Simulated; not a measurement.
Wavefunction ladder for `C[Si]1(F)CCO1`

```xyz
13

C    -0.3660    0.9141    1.8197
Si   -0.0608    0.6971    0.0130
F     0.2576    2.1492   -0.5730
C     0.9852   -0.6672   -0.7054
C    -0.3532   -1.0685   -1.3636
O    -1.2615   -0.0693   -0.8287
H     0.4868    1.3930    2.3066
H    -0.5492   -0.0485    2.3014
H    -1.2430    1.5478    1.9771
H     1.7640   -0.3769   -1.4089
H     1.3798   -1.4092   -0.0122
H    -0.7001   -2.0622   -1.0724
H    -0.3395   -0.9995   -2.4536
```

Total charge 0; spin multiplicity 1. Geometry: relaxed with PBE0-D4/def2-TZVP. Frozen core, restricted reference. CBS rows extrapolate triple and quadruple zeta; past MP2 they add the triple-zeta difference.

```tsv
basis	HF (Eh)	MP2 corr.
def2-TZVPP	-581.16123	-1.11221
def2-QZVPP	-581.18436	-1.19730
```

(1) Estimate the CCSD correlation energy and the (T) correction in each basis where they were run (hartree).

Answers

(1) 
```
     basis  CCSD corr.       (T)
def2-TZVPP    -1.15036  -0.04318
 CBS(def2)    -1.29849     as TZ
```

Wall-clock times of runs on this molecule (13 atoms): PBE0-D4/def2-TZVPP single point, 2.2 s; MP2/def2-QZVPP single point, 4.4 s; PBE0-D4/def2-TZVP relaxation, 12 s. They ran on one NVIDIA H100 GPU, with 2 threads of AMD EPYC 7R13. The hosts and some GPUs were shared with other jobs. The program was a development build.
